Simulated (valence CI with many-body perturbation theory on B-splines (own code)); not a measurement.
**Cn9+: calculated level list**

Method: relativistic CI+MBPT: three valence electrons over a frozen Dirac-Fock core [Rn] 5f14, radial functions for each j: 7 s, 7 p, 8 d, 6 f, 4 g, 1 h, with the one-electron correlation potential Σ1 (screened to all orders), the two-electron term Σ2, the three-electron term Σ3, Breit, model QED; selected single and double excitations, second order for the rest, scaled by the run's own slope (own B-spline code, finite nucleus).

No measured spectrum was set against this ion. As an estimate, terms of the open shell hold to 2 to 4 % of their energy, and close levels can change places. Only levels of the ground parity were solved; by the run's estimate the other parity begins above the list, which can be wrong where configurations are misplaced. The start configuration was taken from a lighter ion of the sequence.

Levels 1 to 32 of 32, with energies above the lowest level, (6d3/2^3) J=3/2. "Leading %" is the weight of the configuration and term that name the level; weights of strongly mixed levels are sums over their largest components and can fall short, so below about 35 % the name and the second component can differ from the true leading terms, or belong to a minority configuration. In the jj column 3d3/2^4 stands for four electrons in 3d with j = 3/2. Lifetimes count E1, E2, E3, M1 and M2 decay at the calculated energies, and are blank where another channel may lead or the interval is too uncertain; long ones can be off by a factor of two.

| No. | Configuration | Term | J | E (cm⁻¹) | Leading % | Leading jj | Second component | Lifetime |
| --- | --- | --- | --- | --- | --- | --- | --- | --- |
| 1 | 6d³ | ⁴F | 3/2 | 0.0 | 53 | 6d3/2^3 (95 %) | 34 % 6d³ ²D |  |
| 2 | 6d³ | ⁴F | 5/2 | 31468 | 86 | 6d3/2^2 6d5/2 (98 %) | 13 % 6d³ ²D | 1.21 ms |
| 3 | 6d³ | ⁴P | 3/2 | 37290 | 39 | 6d3/2^2 6d5/2 (96 %) | 30 % 6d³ ²P | 1.47 ms |
| 4 | 6d³ | ²G | 7/2 | 40989 | 44 | 6d3/2^2 6d5/2 (92 %) | 42 % 6d³ ⁴F | 63.6 ms |
| 5 | 6d³ | ⁴P | 1/2 | 41789 | 57 | 6d3/2^2 6d5/2 (99 %) | 42 % 6d³ ²P | 3.79 ms |
| 6 | 6d³ | ²G | 9/2 | 42362 | 42 | 6d3/2^2 6d5/2 (98 %) | 42 % 6d³ ²H | 47.6 s |
| 7 | 6d³ | ⁴P | 5/2 | 61909 | 50 | 6d3/2^2 6d5/2 (85 %) | 30 % 6d³ ²D | 4.97 ms |
| 8 | 6d³ | ⁴F | 7/2 | 72349 | 57 | 6d3/2 6d5/2^2 (95 %) | 40 % 6d³ ²G | 581 μs |
| 9 | 6d³ | ⁴F | 9/2 | 76483 | 53 | 6d3/2 6d5/2^2 (95 %) | 43 % 6d³ ²H | 1.02 ms |
| 10 | 6d³ | ⁴P | 3/2 | 80340 | 42 | 6d3/2 6d5/2^2 (98 %) | 38 % 6d³ ²D | 453 μs |
| 11 | 6d³ | ²P | 1/2 | 81378 | 56 | 6d3/2 6d5/2^2 (98 %) | 42 % 6d³ ⁴P | 758 μs |
| 12 | 6d³ | ²H | 11/2 | 86169 | 100 | 6d3/2 6d5/2^2 (100 %) |  | 2.28 ms |
| 13 | 6d³ | ²D | 5/2 | 86242 | 43 | 6d3/2 6d5/2^2 (85 %) | 26 % 6d³ ⁴P | 954 μs |
| 14 | 6d³ | ²D | 5/2 | 91404 | 47 | 6d3/2 6d5/2^2 (93 %) | 36 % 6d³ ²F | 1.42 ms |
| 15 | 6d³ | ²F | 7/2 | 93700 | 82 | 6d3/2 6d5/2^2 (96 %) | 15 % 6d³ ²G | 1.71 ms |
| 16 | 6d³ | ²D | 3/2 | 108900 | 58 | 6d3/2 6d5/2^2 (76 %) | 31 % 6d³ ²P | 653 μs |
| 17 | 6d³ | ²G | 9/2 | 116490 | 53 | 6d5/2^3 (96 %) | 31 % 6d³ ⁴F | 457 μs |
| 18 | 6d³ | ²D | 3/2 | 129430 | 64 | 6d5/2^3 (75 %) | 23 % 6d³ ²P | 443 μs |
| 19 | 6d²7s | ⁴F | 3/2 | 136820 | 81 | 6d3/2^2 7s (95 %) | 16 % 6d²7s ²D | 160 μs |
| 20 | 6d³ | ²D | 5/2 | 139180 | 64 | 6d5/2^3 (90 %) | 20 % 6d³ ²F | 298 μs |
| 21 | 6d²7s | ⁴F | 5/2 | 143110 | 53 | 6d3/2^2 7s (91 %) | 21 % 6d²7s ²F | 95.0 μs |
| 22 | 6d²7s | ⁴P | 1/2 | 160460 | 69 | 6d3/2^2 7s (90 %) | 21 % 6d²7s ²S | 71.7 μs |
| 23 | 6d²7s | ⁴F | 7/2 | 174780 | 90 | 6d3/2 6d5/2 7s (97 %) | 8 % 6d²7s ²F | 87.0 μs |
| 24 | 6d²7s | ⁴F | 5/2 | 180030 | 43 | 6d3/2 6d5/2 7s (94 %) | 20 % 6d²7s ²F | 77.6 μs |
| 25 | 6d²7s | ⁴P | 3/2 | 185050 | 86 | 6d3/2 6d5/2 7s (99 %) | 9 % 6d²7s ²D | 74.4 μs |
| 26 | 6d²7s | ⁴F | 9/2 | 188320 | 50 | 6d3/2 6d5/2 7s (89 %) | 49 % 6d²7s ²G | 78.5 μs |
| 27 | 6d²7s | ²F | 5/2 | 189280 | 49 | 6d3/2 6d5/2 7s (97 %) | 38 % 6d²7s ⁴P | 57.2 μs |
| 28 | 6d²7s | ²D | 3/2 | 195550 | 40 | 6d3/2 6d5/2 7s (89 %) | 37 % 6d²7s ²P | 61.9 μs |
| 29 | 6d²7s | ²G | 7/2 | 195960 | 71 | 6d3/2 6d5/2 7s (98 %) | 28 % 6d²7s ²F | 67.6 μs |
| 30 | 6d²7s | ²P | 1/2 | 201500 | 76 | 6d3/2 6d5/2 7s (92 %) | 18 % 6d²7s ⁴P | 53.5 μs |
| 31 | 6d²7s | ⁴F | 9/2 | 220690 | 50 | 6d5/2^2 7s (89 %) | 50 % 6d²7s ²G | 62.7 μs |
| 32 | 6d²7s | ²D | 5/2 | 228460 | 52 | 6d5/2^2 7s (98 %) | 39 % 6d²7s ⁴P | 55.9 μs |

The ionisation energy to 6d² ³F2 of the next ion comes out as 136.36 eV. All 32 levels together are meant to be complete up to 229520 cm⁻¹.

Run time: the calculation behind this took 92 s of wall time on one thread of Arm Neoverse V1. The host was shared with other jobs, which can slow a run.
